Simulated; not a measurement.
CH8BNSi can be A, `BCN[SiH3]`, or B, `BN(C)[SiH3]`.

Program: an electronic-structure code. Geometries: PBE0-D4/def2-TZVP. ΔE: electronic, gas phase. CCSD(T)/CBS adds triple-zeta CCSD(T) − MP2 to the extrapolated MP2 energy (def2 sets, frozen cores). Functionals use def2-TZVPP. B3LYP here is the variant with VWN-RPA as its local correlation; programs differ in this. One conformer a species, not always the lowest.

A:

Z-matrix (Å, degrees):
```
C
N 1 1.443
B 1 1.545 2 118.2
H 1 1.112 2 112.6 3 -120.0
H 1 1.103 2 111.3 3 125.4
Si 2 1.713 1 124.6 3 177.4
H 2 1.006 1 114.5 3 10.6
H 3 1.196 1 118.7 2 176.4
H 3 1.200 1 121.8 2 -5.5
H 6 1.486 2 107.3 1 178.2
H 6 1.490 2 110.5 1 58.0
H 6 1.494 2 113.5 1 -61.3
```

B:

```xyz
12

B     0.337   -1.592    0.221
N    -0.016   -0.262   -0.012
C    -1.186    0.096   -0.806
Si    0.910    1.080    0.625
H     1.307   -1.832    0.880
H    -0.338   -2.468   -0.243
H    -1.688   -0.807   -1.151
H    -1.897    0.685   -0.218
H    -0.902    0.691   -1.680
H     1.384    1.930   -0.501
H     2.055    0.558    1.402
H     0.033    1.921    1.484
```

(1) Which is lower in electronic energy at CCSD(T)/CBS, and by how much? (Best estimate.)

(2) Give E(B) − E(A) in kJ/mol with B3LYP-D4, CCSD(T)/def2-SVP, PBE0-D4, PBE-D4, ωB97M-V, LDA (SPW92), CCSD/def2-TZVPP. (Estimate.)

(3) Does the order hold for the free energy at 298.15 K (harmonic terms from PBE0-D4)? (Best estimate.)

Largest T1 diagnostic: 0.012.

Answers

(1) The calculation gave: B, by 147.7 kJ/mol.

(2) Computed: B3LYP-D4 -145.9, CCSD(T)/def2-SVP -164.2, PBE0-D4 -142.4, PBE-D4 -143.9, ωB97M-V -143.9, LDA (SPW92) -147.7, CCSD/def2-TZVPP -147.5. None reverses the order clearly.

(3) Computed: Yes: G(B) − G(A) = -134.5 kJ/mol, for one conformer each.

Leaving LDA and LC-ωPBE aside and taking each functional with its dispersion term where it has one, the values, not all of them listed here, spread over 5.9 kJ/mol, from BLYP-D4 to B97M-V. LDA lies −5.8 kJ/mol from PBE without D4. In def2-TZVPP, CCSD(T) changes the Hartree–Fock value by −13.7 kJ/mol (the triples alone add −3.2 kJ/mol) and MP2 changes it by −15.6 kJ/mol.

Wall times of runs on species here (12 atoms): LC-wPBE/def2-TZVPP single point, 2.2 s; PBE-D4/def2-TZVPP single point (2 runs), 2.1 to 4.5 s each; CCSD(T)/def2-SVP single point (2 runs), 3 to 6 s each; B97M-V/def2-TZVPP single point (2 runs), 6 to 18 s each; PBE0-D4/def2-TZVP relaxation (2 runs), 48 to 52 s each; CCSD(T)/def2-TZVPP single point (2 runs), 2.1 to 11 min each. They ran on 2 threads of Intel Xeon 6975P-C (where recorded). Some hosts were shared with other jobs. The program was a development build.
